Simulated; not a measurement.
A run for the program: R-B3LYP-D3(BJ)/def2-TZVP on NH3 (SMILES N).

Input:
```yaml
crystal:
  periodic: [false, false, false]
  atoms:
    - {symbol: N, position_ang: [0.00000000, -0.00000000, 0.29120000]}
    - {symbol: H, position_ang: [0.00000000, 0.93970000, -0.09710000]}
    - {symbol: H, position_ang: [0.81380000, -0.46990000, -0.09710000]}
    - {symbol: H, position_ang: [-0.81380000, -0.46990000, -0.09710000]}
basis:
  gaussian:
    orbitals: def2-TZVP
hamiltonian:
  xc: b3lyp
  dispersion: d3bj
relax: {f_tol: 0.004, max_steps: 120}
scf: {lower_state_search: off}
```

Task: What total energy does the run end on?

Result: -56.5869 hartree.
